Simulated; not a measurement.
Reactions of `C#CCOC=O`.

Calculated with an electronic-structure code (gas phase, PBE0-D4/def2-TZVP geometries, no zero-point term in ΔE). CCSD(T)/CBS is the MP2 limit (def2-TZVPP, def2-QZVPP) plus CCSD(T) − MP2 in def2-TZVPP, frozen cores. This one scheme is used for every species. DFT in def2-TZVPP. One conformer a species, not always the lowest.

| reaction | CCSD(T)/CBS(def2) (eV) |
| --- | --- |
| `C#CCOC=O` + H₂ → `C#CC` + `O=CO` | -1.17 |
| `C#CCOC=O` + `COCO` → `COCOC=O` + `C#CCO` | ? |
| `C#CCOC=O` + `COC(=O)O` → `C#COC(=O)OC` + `COC=O` | 1.00 |
| `C#CCOC=O` + `CC=N` → `C#C/N=C\C` + `COC=O` | 0.13 |
| `C#CCOC=O` + H–F → `O=CF` + `C#CCO` | 0.39 |
| `C#CCOC=O` + `[SiH3]Cl` → `O=COC[SiH2]Cl` + acetylene | ? |

Fill in the missing values. (Best estimate.)

The calculation gave: `C#CCOC=O` + `COCO` → `COCOC=O` + `C#CCO`: +0.10 eV; `C#CCOC=O` + `[SiH3]Cl` → `O=COC[SiH2]Cl` + acetylene: -0.17 eV.

Largest T1 diagnostic: 0.016, for `O=CO`.

Wall times of runs on species here: PBE0-D4/def2-TZVP vibrational analysis (15 runs), 0.15 s to 4.7 min each. They ran on 2 to 4 threads of various AMD EPYC, Arm Neoverse and Intel Xeon processors (where recorded). Some shared hosts; development build.
